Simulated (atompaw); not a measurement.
**Cutoff test, manganese (Mn), PAW (atompaw)**

- Element: manganese (Mn)
- Generator: atompaw 4.2.0.5
- Type: PAW
- Functional: PBE
- Relativity: scalar-relativistic
- Frozen core: [Ar]
- Valence charge: 7
- Reference configuration: 3d5 4s2 4p0
- Partial waves: 4s (bound): rc 2.30 bohr; 4s channel at 1.95 Ry: rc 2.90 bohr; 4p (bound, empty): rc 2.90 bohr; 4p channel at 0.4 Ry: rc 2.90 bohr; 3d (bound): rc 1.50 bohr; 3d channel at 1.45 Ry: rc 1.50 bohr
- Local potential: bessel scheme, radius 2.10 bohr
- Core correction: smooth core density matched at 2.60 bohr
- Augmentation charge: besselshape compensation charge, radius 2.15 bohr; PAW radius 2.90 bohr; waves and projectors: custom polynom gramschmidtortho

The pseudo-atom Hamiltonian at the reference potential is diagonalised in spherical Bessel functions j_l(qr) that vanish at 20 bohr, with q² up to the cutoff. All-electron valence levels (Ry): 4s -0.3754, 4p -0.1007, 3d -0.4977.

Question: How do the lowest levels (Ry) of each channel move with the cutoff, and are there ghosts?

Answer:

```tsv
cutoff (Ry)	s #1	p #1	p #2	d #1	f #1	f #2	Σ f·Δε (mRy)
8	-0.3742	-0.1007	0.0464	0.0533	0.1097	0.2319	2757.3
12	-0.3753	-0.1007	0.0464	0.0505	0.1097	0.2319	2741.2
21	-0.3754	-0.1007	0.0464	-0.2549	0.1097	0.2319	1213.9
30	-0.3754	-0.1007	0.0464	-0.4542	0.1097	0.2319	217.5
45	-0.3754	-0.1007	0.0464	-0.4955	0.1097	0.2319	10.7
55	-0.3754	-0.1007	0.0464	-0.4960	0.1097	0.2319	8.5
80	-0.3754	-0.1007	0.0464	-0.4975	0.1097	0.2319	0.8
100	-0.3754	-0.1007	0.0464	-0.4976	0.1097	0.2319	0.5
400	-0.3754	-0.1007	0.0464	-0.4977	0.1097	0.2319	0.0
```

Result: no extra level below or beside the all-electron valence levels (s, p, d, f tested); 10 mRy is reached at 55 Ry and 1 mRy at 80 Ry.

Run time: the atompaw run behind this took 6.6 s on one thread (processor not recorded).
